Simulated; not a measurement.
Species: the palladium ion Pd3+. Configuration: [Ar] 3d10 4s2 4p5.5 4d7 4f0.5 (fractional occupations, a model configuration). Method: Dirac Kohn-Sham, exchange-only PBE, spin-unpolarised, spherical densities, point nucleus; open shells fill j = l - 1/2 first; computed with a radial shooting solver on a logarithmic mesh with Libxc functionals.

Normalised radial functions P(r) = r R(r) (large component), r in bohr:

```
   r/bohr * 4s1/2, o 5s1/2, + 5p1/2 (the largest magnitude, 1.19, reaches the edge; | marks zero, & curves that meet)
 0.004873                             +o  *
 0.006604                             + o *
 0.008878                             + o  *
  0.01194                             |+o   *
  0.01618                             |+o   *
  0.02175                             |+o  *
  0.02948                             |o+*
  0.03963                             &  +
  0.05371                         * o |  +
  0.07221                     *    o  |  +
  0.09709                   *     o   |  +
   0.1316                       *   o +
   0.1769                           + |o *
   0.2398                        +    |    o       *
   0.3223                         +   |    o        *
   0.4369                             & *
   0.5873             *        o      |     +
   0.7897  *                 o        |       +
     1.07      *                     o|  +
    1.439                 *     +     |         o
     1.95               +         *   |                o
    2.622             +              *|              o
    3.553                  +          *       o
    4.777                        +    *  o
    6.423                            +&
    8.705                             &
     11.7                             &
```

4s1/2: eigenvalue -129.80 eV, 3 radial nodes at r = 0.0401, 0.161, 0.451 bohr, <r> = 0.934 bohr, 90 % of the charge inside 1.35 bohr. 5s1/2 (empty): eigenvalue -32.309 eV, 4 radial nodes at r = 0.0400, 0.160, 0.436, 1.11 bohr, <r> = 2.37 bohr, 90 % of the charge inside 3.39 bohr. 5p1/2 (empty): eigenvalue -25.180 eV, 3 radial nodes at r = 0.139, 0.435, 1.21 bohr, <r> = 2.71 bohr, 90 % of the charge inside 3.90 bohr.

The calculation behind this needed 5.5 s of wall time on one thread (processor not recorded).
